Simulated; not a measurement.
Intended: silicon monosulfide (SSi), singlet, geometry from GFN2-xTB, HF/6-31G*.

Here is a job for the program.
Input:
```yaml
crystal:
  periodic: [false, false, false]
  atoms:
    - {symbol: Si, position_ang: [-0.00000000, -0.00000000, -1.06660351]}
    - {symbol: S, position_ang: [0.00000000, 0.00000000, 0.93327807]}
basis:
  gaussian:
    orbitals: 6-31G*
hamiltonian:
  xc: hf
magnetization: {spin_polarized: true, initial_magnetization: 1}
```

What the program printed (banner, timings and long lists left out):

```
Error: a molecule whose nuclei and cores have a total charge of 30 cannot have a net charge of 0 together with 1 unpaired electrons
```

### Question
What went wrong, and how is it mended?

### Answer
initial_magnetization was given the multiplicity, not the unpaired electrons. The program stops before any SCF cycle: `Error: a molecule whose nuclei and cores have a total charge of 30 cannot have a net charge of 0 together with 1 unpaired electrons`. Mend: 0.
```diff
   xc: hf
-magnetization: {spin_polarized: true, initial_magnetization: 1}
```
The mended run converges to -686.43738 Eh.
